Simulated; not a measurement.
All-electron atom: the germanium ion Ge4+ in [Ar] 3d10.

All-electron calculation, non-relativistic Kohn-Sham, LDA (Slater exchange, Perdew-Wang correlation), spin-unpolarised, spherical densities, point nucleus. Program: a radial shooting solver on a logarithmic mesh with Libxc functionals.

Energy parts (eV):
| part | energy |
|---|---|
| total | -56326.863 |
| kinetic | 56274.728 |
| electron-nucleus | -133501.778 |
| Hartree | 22928.312 |
| exchange-correlation | -2028.124 |

Orbitals (lengths in bohr, moments of r in powers of bohr; r(max) is where P^2 peaks):
| orbital | occ. | eigenvalue (eV) | r(max) | <r^2> |
|---|---|---|---|---|
| 1s | 2 | -10833.68 | 0.03163 | 0.003076 |
| 2s | 2 | -1383.846 | 0.1798 | 0.05404 |
| 2p | 6 | -1238.776 | 0.1427 | 0.04206 |
| 3s | 2 | -211.1492 | 0.5522 | 0.4660 |
| 3p | 6 | -163.0340 | 0.5470 | 0.4982 |
| 3d | 10 | -78.8995 | 0.4998 | 0.6416 |
| 4s | 0 | -51.4763 | 1.586 | 3.539 |
| 4p | 0 | -40.5764 | 1.766 | 4.486 |
| 4d | 0 | -24.8998 | 2.364 | 8.150 |
| 4f | 0 | -14.7420 | 3.436 | 17.48 |

The highest occupied level is 3d at -78.900 eV. The electron density at the nucleus is 2.239e+04 e/bohr^3.

Timing: the run behind this took 2 s (wall time) on one thread (processor not recorded).
